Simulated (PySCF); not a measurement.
**In(SMe2)F3 (C[S](C)->[In]([F])([F])[F], C$_{2}$H$_{6}$F$_{3}$InS): shieldings with and without spin–orbit coupling**

Cartesian coordinates in Å; atom numbers follow the order of the lines, from 1:
```xyz
13

In    0.695    0.928   -1.650
S     0.382    0.549    0.931
C     0.852   -1.201    0.910
C    -1.419    0.411    0.780
H     0.450   -1.665   -0.002
H     0.470   -1.687    1.817
H     1.950   -1.238    0.906
H    -1.653   -0.241   -0.073
H    -1.835    0.021    1.719
H    -1.799    1.424    0.590
F     2.611    0.847   -2.009
F    -0.355    2.550   -1.946
F    -0.320   -0.750   -1.950
```

Level of theory for the GIAO shieldings: PBE0/pcSseg-1 (x2c-TZVPall-2c with s functions decontracted on In, pcSseg-1 with s functions decontracted on S), gas phase, Gaussian nuclear model, structure from PBE0-D3(BJ)/def2-SVP (PySCF 2.14 with density-fitted X2C routines).

Equivalent atoms are averaged.

Isotropic shieldings, SFX2C-1e:
```
             atoms  σ (ppm)
               In1     3451
                S2    578.5
       F11/F12/F13    399.2
             C3/C4    161.6
H5/H6/H7/H8/H9/H10    28.60
```

(1) What does spin–orbit coupling add to each value?

(2) How much does spin–orbit coupling lower the total energy, and what happens to the HOMO–LUMO gap?

## Answers

(1) 
| atoms | place against the nearest atom past Zn | spin change | σ, full (ppm) |
| --- | --- | --- | --- |
| In1 | itself | +834 | 4285 |
| S2 | bonded | +24.0 | 602.5 |
| F11/F12/F13 | bonded | +1.4 | 400.7 |
| C3/C4 | 2 bonds away | +1.6 | 163.3 |
| H5/H6/H7/H8/H9/H10 | 3 bonds away | -0.01 | 28.60 |

Spin change: spin–orbit X2C less spin-free X2C; at a heavy nucleus it also holds the spin-dependent field terms, which shield all compounds of the element alike (a few ppm at F already). Among H and C the largest spin change is at C3/C4 (2 bonds away): shielded by 1.6 ppm, so its chemical shift falls against a spin-free estimate.

(2) With screened-nuclear spin–orbit coupling the energy falls by 19.7 eV, nearly all of it in the cores of the heavy atoms; the gap stays at 6.83 eV.

Cost: of two timed runs behind this (inputs of 13 atoms), the shorter took 85 s of wall time and the longer 4.3 min, on one thread of Arm Neoverse V1. The hosts were shared with other jobs, which can slow a run.
